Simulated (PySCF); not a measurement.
C6H13BO2, charge +1, doublet, geometry from GFN2-xTB (a state made from the parent by changing its charge; the spin is typed, not shown lowest).

Input for PySCF:
```python
from pyscf import gto, scf, dft

mol = gto.M(
    atom='''
C    -1.72969277   -0.04080963    0.91568295
C    -0.77626925   -0.14906699   -0.29952640
C    -1.17041749   -1.30441677   -1.18094652
O    -0.74828285    1.05022552   -0.97668833
B     0.21566696    1.87872518   -0.47685827
O     1.00655457    1.19963970    0.40562724
C     0.74172185   -0.15188344    0.37591368
C     0.92774225   -0.80958379    1.71752242
C     1.62917612   -0.83481442   -0.69343194
H    -2.71646651    0.18308109    0.50925777
H    -1.43809812    0.77572084    1.57122338
H    -1.76675386   -0.97679102    1.46323278
H    -2.21689995   -1.19119111   -1.47039829
H    -0.60259359   -1.32287425   -2.10774338
H    -1.07303042   -2.25008196   -0.65470317
H     0.34354091    2.99266504   -0.75959864
H     0.41999245   -0.26780681    2.51149026
H     1.98840654   -0.79926831    1.97561696
H     0.60280030   -1.84620237    1.69442261
H     1.48322898   -0.38257540   -1.67101161
H     2.66149540   -0.66194728   -0.38771189
H     1.43630502   -1.90182591   -0.73258185
''',
    basis='sto-3g',
    charge=1,
    spin=1,
    verbose=3,
)

mf = dft.UKS(mol)
mf.xc = 'pbe'
mf = mf.density_fit(auxbasis='def2-universal-jkfit')
mf.kernel()
```

Problem. Estimate the total energy that PySCF with DF-PBE/STO-3G returns for this input.

Solution. -405.895805 Ha

Problem. What is the computed nuclear repulsion energy (DF-PBE/STO-3G)?

Solution. 503.5524 Eh

Problem. Give the HOMO energy at the level DF-PBE/STO-3G.

Solution. -10.91 eV

Problem. Give the number of basis functions at the level DF-PBE/STO-3G.

Solution. 58

Problem. Give the Mulliken (on the basis functions themselves) charges in atom order at the level DF-PBE/STO-3G.

Solution. C1 -0.24, C2 0.13, C3 -0.26, O4 -0.10, B5 0.34, O6 -0.10, C7 0.13, C8 -0.26, C9 -0.24, H10 0.14, H11 0.12, H12 0.14, H13 0.14, H14 0.13, H15 0.13, H16 0.04, H17 0.13, H18 0.14, H19 0.13, H20 0.12, H21 0.14, H22 0.14

Problem. Predict the <S^2> from DF-PBE/STO-3G.

Solution. 0.754

These values belong to the state on which the SCF converged, which isn't shown to be the lowest.

Problem. Roughly what does it cost on one core?

Solution. around 20 core-seconds (rough).
